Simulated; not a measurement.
Exchange energies: the exact (Fock) value of the Kohn-Sham orbitals and density-functional approximations, as 100 (|E| - |E exact|)/|E exact|, negative where the magnitude is too small. Species: Be+ [He] 2s1; P8+ [He] 2s2 2p3; Mc [Rn] 5f14 6d10 7s2 7p3; Fm72+ [Ar] 3d10; Sn4+ [Kr] 4d10. Method: non-relativistic Kohn-Sham, exchange-only PBE, spin-polarised, spherical densities, point nucleus; computed with a radial shooting solver on a logarithmic mesh with Libxc functionals. Every spin shell is full or empty, so the densities are truly spherical. Functionals are evaluated on that one density, not self-consistently.

| functional | Be+ | P8+ | Mc | Fm72+ | Sn4+ |
|---|---|---|---|---|---|
| exact (hartree) | -2.49336 | -16.9191 | -620.386 | -308.604 | -157.745 |
| LDA | -13.40 | -9.85 | -3.26 | -5.32 | -4.92 |
| AM05 | -10.42 | -8.19 | -3.12 | -4.81 | -4.57 |
| SOGGA | -5.72 | -4.41 | -1.59 | -2.62 | -2.33 |
| G96 | -0.03 | -0.12 | +0.44 | +0.14 | +0.31 |
| EV93 | +4.65 | +2.13 | -0.63 | -0.34 | -0.31 |
| APBE | +0.41 | +0.30 | +0.14 | -0.03 | +0.26 |
| revTPSS | +0.29 | -0.38 | -0.90 | -1.20 | -0.95 |
| SCAN | +0.02 | +0.02 | -0.08 | -0.02 | +0.14 |
| TASK | -1.16 | -2.58 | -1.61 | -1.81 | -2.22 |

Cost: 5 timed runs behind this took 0.08 to 0.41 s of wall time each (median 0.14 s), on one thread (processor not recorded).
